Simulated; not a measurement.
Results at the PBE0-D4/def2-TZVP geometry: HOMO–LUMO gap (PBE0/def2-TZVPP) 7.07 eV; size of the dipole moment (PBE/def2-TZVPP) 0.66 D; HOMO–LUMO gap (ωB97M-V/def2-TZVPP) 11.29 eV.

**Question.** Which molecule gave them?
A. `CC(=N)SBO`
B. `FC1C=C1Br`
C. `FC1=C(Br)C1`
D. `C=CC([SiH3])=S`

**Answer.** C. The others give `CC(=N)SBO`: 6.87, 1.33, 11.05; `FC1C=C1Br`: 7.44, 1.83, 11.75; `C=CC([SiH3])=S`: 3.29, 2.20, 7.53.

Wall times of runs on species here: PBE0-D4/def2-TZVP relaxation (4 runs), 21 to 38 s each. They ran on 4 threads of Arm Neoverse V1. Shared hosts; development build.
